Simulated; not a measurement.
System: sum formula SiN3H7, net charge 0, singlet state. SMILES: N[SiH](N)N

Atoms: N1, Si2, N3, N4, H5, H6, H7, H8, H9, H10, H11. Bonds: N1-Si2, N1-H5, N1-H6, Si2-N3, Si2-N4, Si2-H7, N3-H8, N3-H9, N4-H10, N4-H11.

Optimised bond lengths (Å) and angles (degrees) at several levels: HF/def2-TZVP with the program; SVWN5/def2-TZVP with the program; PBE/def2-TZVP with the program; B3LYP-D3(BJ)/def2-TZVP with the program; PBE0/def2-TZVP with the program.

| coordinate | HF/def2-TZVP | SVWN5/def2-TZVP | PBE/def2-TZVP | B3LYP-D3(BJ)/def2-TZVP | PBE0/def2-TZVP |
|---|---|---|---|---|---|
| N1-Si2 | 1.709 | 1.709 | 1.732 | 1.720 | 1.716 |
| N1-H5 | 0.994 | 1.017 | 1.016 | 1.007 | 1.007 |
| N1-H6 | 0.994 | 1.018 | 1.017 | 1.008 | 1.007 |
| Si2-N3 | 1.704 | 1.705 | 1.726 | 1.714 | 1.711 |
| Si2-N4 | 1.709 | 1.709 | 1.732 | 1.720 | 1.716 |
| Si2-H7 | 1.480 | 1.501 | 1.500 | 1.485 | 1.491 |
| Si2-N1-H5 | 121.2 | 120.6 | 119.2 | 120.5 | 120.1 |
| Si2-N1-H6 | 122.2 | 121.6 | 120.5 | 121.5 | 121.3 |
